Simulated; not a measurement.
Reactions of C₃H₁₀BN (`CNB(C)C`).

Isolated molecules relaxed with PBE0-D4/def2-TZVP; ΔE leaves out vibrations. CCSD(T)/CBS is the MP2 limit (def2-TZVPP, def2-QZVPP) plus CCSD(T) − MP2 in def2-TZVPP, frozen cores. This one scheme is used for every species. Functionals use def2-TZVPP. No spin–orbit coupling; open shells (•) take unrestricted orbitals. One conformer a species, not always the lowest.

```csv
reaction,CCSD(T)/CBS(def2) (kJ/mol)
`CNB(C)C` → `CBNC` + `[CH2]` (triplet),474
`CNB(C)C` → `CBC` + `C=N`,263
`CNB(C)C` + `CB(N)Cl` → `CNB(C)Cl` + `CBNC`,?
`CNB(C)C` + HCl → `CNB(C)Cl` + CH₄,-102
`CNB(C)C` + `C=S` → `CB(C)C=S` + CH₃NH₂,?
`CNB(C)C` → `CB(C)CN`,135
`CNB(C)C` → `C[B]C`• + `C[NH]`•,575
`CNB(C)C` + SiH₄ → `CNB(C)[SiH3]` + CH₄,?
`CNB(C)C` + `BC` → `BCB(C)C` + CH₃NH₂,118
`CNB(C)C` → `CC(C)BN`,19
```

Q: Fill in the missing values. (Estimate.)

A: Computed: `CNB(C)C` + `CB(N)Cl` → `CNB(C)Cl` + `CBNC`: +69.6 kJ/mol; `CNB(C)C` + `C=S` → `CB(C)C=S` + CH₃NH₂: +115.4 kJ/mol; `CNB(C)C` + SiH₄ → `CNB(C)[SiH3]` + CH₄: +9.6 kJ/mol.

Largest T1 diagnostic: 0.016, for `C=S`.

Wall-clock times of runs on species here (2 to 15 atoms): PBE0-D4/def2-TZVPP single point (20 runs), 0.2 to 4.2 s each; PBE0-D4/def2-TZVP vibrational analysis (18 runs), 1.5 s to 4.3 min each. They ran on 2 to 4 threads of various AMD EPYC and Arm Neoverse processors (where recorded). Some hosts were shared with other jobs. The program was a development build.
